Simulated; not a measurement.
A nudged elastic band was laid between two geometries of CH5ClGeSSi (10 atoms, charge 0, multiplicity 1).

These are results of an electronic-structure code, RKS PBE-D4/def2-SVP, not measurements.

```
movable images  : 9
climbing image  : yes
spring          : 5.0 eV/Å²
optimiser       : quadratic models (default)
start path      : through a guess of the saddle point
force threshold : 0.03 eV/Å
iteration limit : 60
end points      : relaxed
```

Initial state:

```xyz
10
Properties=species:S:1:pos:R:3
C -1.324 -1.003 0.403
Si 0.409 -0.347 0.697
S 1.898 -0.719 -0.840
Ge 1.117 1.439 -0.598
Cl -0.144 2.030 -2.290
H -1.341 -2.108 0.504
H -2.032 -0.571 1.140
H -1.655 -0.734 -0.619
H 0.878 -0.494 2.117
H 2.279 2.455 -0.511
```

Final state:

```xyz
10
Properties=species:S:1:pos:R:3
C -1.173 -0.945 0.298
Si 0.199 0.290 0.679
S 1.875 -0.065 -0.844
Ge 0.669 2.312 -0.642
Cl -0.853 1.685 -2.199
H -0.810 -1.992 0.334
H -1.986 -0.826 1.044
H -1.585 -0.724 -0.706
H 0.867 -0.008 2.001
H 2.878 0.221 0.037
```

What changes between the two ends?

Bonds broken: Ge4–H10. Bonds formed: S3–H10.

What energy profile does the band end with?

It converged. The highest image is number 5 of 0 to 10, 0.73 eV above the first end and 0.59 eV above the last; the last end lies 0.14 eV above the first. A vibrational analysis at the climbing image gives one clearly imaginary mode, 703i cm⁻¹: a first-order saddle point. The orbitals stay closed-shell, which can raise the energy where a bond breaks towards radicals; this wasn't checked here.

| image | path coordinate (Å) | energy (eV) | Ge4–H10 (Å) | S3–H10 (Å) |
| --- | --- | --- | --- | --- |
| 0 | 0.00 | 0.00 | 1.55 | 3.21 |
| 1 | 0.38 | 0.02 | 1.54 | 3.16 |
| 2 | 0.76 | 0.13 | 1.54 | 2.94 |
| 3 | 1.14 | 0.35 | 1.55 | 2.63 |
| 4 | 1.52 | 0.58 | 1.58 | 2.26 |
| 5 | 1.90 | 0.73 | 1.68 | 1.83 |
| 6 | 2.34 | 0.52 | 2.02 | 1.45 |
| 7 | 2.78 | 0.41 | 2.30 | 1.39 |
| 8 | 3.22 | 0.28 | 2.60 | 1.37 |
| 9 | 3.67 | 0.17 | 2.92 | 1.36 |
| 10 | 4.11 | 0.14 | 3.12 | 1.37 |

What is the geometry of the highest image?


```xyz
10
Properties=species:S:1:pos:R:3
C -1.207 -0.949 0.282
Si 0.453 -0.209 0.763
S 2.067 -0.479 -0.566
Ge 0.875 1.942 -0.344
Cl -0.590 1.931 -2.023
H -1.185 -2.054 0.369
H -2.000 -0.559 0.952
H -1.443 -0.667 -0.762
H 0.785 -0.311 2.224
H 2.328 1.303 -0.891
```

What are the harmonic wavenumbers there?

703i, 94, 98, 120, 155, 203, 252, 298, 374, 530, 540, 598, 675, 721, 773, 874, 1207, 1374, 1375, 1609, 2166, 2979, 3082, 3099 cm⁻¹.

The band took 8 iterations and roughly 7 core-minutes.

Time of the run: 3.8 min on 2 threads of Arm Neoverse V1, on a shared host, peak memory 0.19 GiB.
